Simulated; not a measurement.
Cr+, configuration [Ar] 3d5. Method: non-relativistic Kohn-Sham, PW91, spin-polarised, spherical densities, point nucleus; open shells are filled with parallel spins first; computed with a radial shooting solver on a logarithmic mesh with Libxc functionals.

Normalised radial functions P(r) = r R(r), r in bohr:

| r | 2p down | 3d down |
|---|---|---|
| 0.006173 | 0.0149 | 0.0000 |
| 0.008039 | 0.0247 | 0.0000 |
| 0.01055 | 0.0413 | 0.0001 |
| 0.01385 | 0.0684 | 0.0002 |
| 0.01803 | 0.1103 | 0.0005 |
| 0.02367 | 0.1779 | 0.0010 |
| 0.03107 | 0.2812 | 0.0022 |
| 0.04046 | 0.4279 | 0.0045 |
| 0.0531 | 0.6384 | 0.0092 |
| 0.06915 | 0.9042 | 0.0182 |
| 0.09076 | 1.2280 | 0.0354 |
| 0.1191 | 1.5590 | 0.0662 |
| 0.1551 | 1.8125 | 0.1163 |
| 0.2036 | 1.9050 | 0.1964 |
| 0.2673 | 1.7509 | 0.3098 |
| 0.348 | 1.3739 | 0.4473 |
| 0.4568 | 0.8696 | 0.5977 |
| 0.5996 | 0.4235 | 0.7247 |
| 0.7807 | 0.1539 | 0.7892 |
| 1.025 | 0.0360 | 0.7732 |
| 1.345 | 0.0050 | 0.6868 |
| 1.752 | 0.0004 | 0.5660 |
| 2.299 | 0.0000 | 0.4326 |
| 3.018 | 0.0000 | 0.2909 |
| 3.929 | 0.0000 | 0.1662 |
| 5.158 | 0.0000 | 0.0795 |
| 6.77 | 0.0000 | 0.0303 |
| 8.815 | 0.0000 | 0.0087 |

2p down: eigenvalue -564.21 eV, 0 radial nodes, <r> = 0.261 bohr, 90 % of the charge inside 0.427 bohr. 3d down (empty): eigenvalue -7.079 eV, 0 radial nodes, <r> = 1.49 bohr, 90 % of the charge inside 2.72 bohr.

Timing: the run behind this needed 0.22 s on one thread of Arm Neoverse N1. The host was shared, so the time is rough.
